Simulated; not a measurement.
The numbers below are computed, except where a source is named.
Question: The dubnium ion Db+, 104 electrons, occupied as [Rn] 5f14 6d2 7s1 7p1 (not the ground configuration). Level of theory: Dirac Kohn-Sham, PBEsol, spin-unpolarised, spherical densities, finite nucleus; open shells fill j = l - 1/2 first; Fermi nuclear charge, rms radius 5.96 fm (estimated from 0.836 A^(1/3) + 0.57 fm) (a radial shooting solver on a logarithmic mesh with Libxc functionals). Some entries of the table are withheld. Estimate them.

| orbital | occ. | eigenvalue (eV) | r(max) (bohr) |
|---|---|---|---|
| 1s1/2 | 2 | -161035.3 | 0.006221 |
| 2s1/2 | 2 | (1) | 0.03912 |
| 2p1/2 | 2 | -30818.15 | 0.02654 |
| 2p3/2 | 4 | -23250.61 | 0.03735 |
| 3s1/2 | 2 | -8344.181 | 0.1116 |
| 3p1/2 | 2 | (2) | 0.1022 |
| 3p3/2 | 4 | (3) | 0.1233 |
| 3d3/2 | 4 | (4) | 0.09369 |
| 3d5/2 | 6 | (5) | 0.09903 |
| 4s1/2 | 2 | -2293.469 | 0.2471 |
| 4p1/2 | 2 | -2084.911 | 0.2417 |
| 4p3/2 | 4 | -1584.983 | 0.2810 |
| 4d3/2 | 4 | -1257.648 | 0.2672 |
| 4d5/2 | 6 | -1171.765 | 0.2777 |
| 4f5/2 | 6 | (6) | 0.2295 |
| 4f7/2 | 8 | (7) | 0.2339 |
| 5s1/2 | 2 | -556.4489 | 0.4975 |
| 5p1/2 | 2 | -467.1158 | 0.5049 |
| 5p3/2 | 4 | -331.6920 | 0.5815 |
| 5d3/2 | 4 | (8) | 0.6089 |
| 5d5/2 | 6 | (9) | 0.6320 |
| 6s1/2 | 2 | -92.6204 | 1.025 |
| 6p1/2 | 2 | -64.2035 | 1.096 |
| 6p3/2 | 4 | -41.4077 | 1.308 |
| 5f5/2 | 6 | -34.3191 | 0.7161 |
| 5f7/2 | 8 | -30.9821 | 0.7313 |
| 7s1/2 | 1 | -13.9049 | 2.540 |
| 6d3/2 | 2 | -12.1351 | 1.719 |
| 6d5/2 | 0 | -10.7625 | 1.832 |
| 7p1/2 | 1 | -8.7211 | 3.040 |
| 7p3/2 | 0 | -6.5811 | 3.688 |

Answer: 
(1) 2s1/2 eigenvalue (eV): -31735.80
(2) 3p1/2 eigenvalue (eV): -7906.543
(3) 3p3/2 eigenvalue (eV): -6104.190
(4) 3d3/2 eigenvalue (eV): -5416.947
(5) 3d5/2 eigenvalue (eV): -5085.098
(6) 4f5/2 eigenvalue (eV): -740.5165
(7) 4f7/2 eigenvalue (eV): -715.9874
(8) 5d3/2 eigenvalue (eV): -201.2435
(9) 5d5/2 eigenvalue (eV): -181.5177

Time and hardware: the calculation behind this needed 0.21 s of wall time on one thread (processor not recorded).
